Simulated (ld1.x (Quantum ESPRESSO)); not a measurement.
**Plane-wave convergence, TM potential for vanadium**

vanadium, norm-conserving Troullier–Martins (Kleinman–Bylander form), made with ld1.x (Quantum ESPRESSO) 7.5 (PBE, scalar-relativistic). Core [Ne], reference 3s2 3p6 3d3 4s1 4p0 (charge +1). Waves: 3s (bound): rc 1.60 bohr; 3p (bound): rc 1.35 bohr; 3d (bound): rc 1.35 bohr. Local part: all-electron potential smoothed inside 1.35 bohr (lloc = -1). Core correction: none.

Occupied shells without a wave of their own: 4s. They enter only through the test configuration that unscreens the potential.

The pseudo-atom Hamiltonian at the reference potential is diagonalised in spherical Bessel functions j_l(qr) that vanish at 20 bohr, with q² up to the cutoff. All-electron valence levels (Ry): 3s -5.7207, 4s -0.8012, 3p -3.7962, 4p -0.5023, 3d -0.9285.

How do the lowest levels (Ry) of each channel move with the cutoff, and are there ghosts?

```tsv
cutoff (Ry)	s #1	s #2	p #1	p #2	p #3	d #1	d #2	f #1	f #2	Σ f·Δε (mRy)
8	-5.5409	-0.7710	-2.2527	-0.3749	-0.1212	-0.2866	-0.0953	-0.0613	0.0329	11595.5
15	-5.7002	-0.8159	-3.2490	-0.4538	-0.1422	-0.3270	-0.1080	-0.0613	0.0329	5132.7
25	-5.7067	-0.8193	-3.6907	-0.4919	-0.1520	-0.3955	-0.1259	-0.0613	0.0328	2260.6
40	-5.7198	-0.8193	-3.7908	-0.5033	-0.1550	-0.5629	-0.1547	-0.0613	0.0328	1131.4
55	-5.7202	-0.8194	-3.7958	-0.5045	-0.1553	-0.7491	-0.1735	-0.0613	0.0328	542.5
80	-5.7207	-0.8196	-3.7961	-0.5046	-0.1553	-0.8983	-0.1836	-0.0613	0.0328	91.6
110	-5.7207	-0.8196	-3.7963	-0.5046	-0.1553	-0.9276	-0.1853	-0.0613	0.0328	2.6
160	-5.7207	-0.8196	-3.7963	-0.5046	-0.1553	-0.9284	-0.1853	-0.0613	0.0328	0.3
400	-5.7207	-0.8196	-3.7963	-0.5046	-0.1553	-0.9285	-0.1853	-0.0613	0.0328	0.0
```

Result: no extra level below or beside the all-electron valence levels (s, p, d, f tested); 10 mRy is reached at 100 Ry and 1 mRy at 120 Ry.

Its largest configuration-test error is -522 meV.

Timing: the run behind this took 2.3 s on one thread (processor not recorded).
